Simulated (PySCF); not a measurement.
# Finite-field polarisability of Fe²⁺ (iron, charge +2)

[Ar] 3d6, high-spin 5D determinant. All numbers are calculated (PySCF 2.14, the non-relativistic Hamiltonian (point nucleus), in def2-TZVPPD (6s6p4d2f1g, 67 functions)). Frozen: [Ar]. Energy changes in a uniform field (μhartree):

| axis | F (au) | HF | MP2 | CCSD | CCSD(T) |
| --- | --- | --- | --- | --- | --- |
| x | 0.0085 | -99.469 | -107.758 | -107.797 | -108.889 |
| x | 0.017 | -398.016 | -431.222 | -431.381 | -435.761 |
| z | 0.0095 | -100.230 | -105.577 | -105.442 | -106.004 |
| z | 0.019 | -401.100 | -422.538 | -422.007 | -424.265 |

By symmetry the remaining axis equals x.

Q: Derive α along x at CCSD(T) from the two fields.

A: With ΔE = −αF²/2 − γF⁴/24, α = −(16 ΔE(F) − ΔE(2F))/(6F²) = 3.014 bohr³.

Q: And the mean polarisability at each level?

A: The components xx, yy, zz at CCSD(T) are 3.014, 3.014, 2.349, the third axis being equal by symmetry to one of the two computed. Means: HF 2.576, MP2 2.768, CCSD 2.768, CCSD(T) 2.792 bohr³.
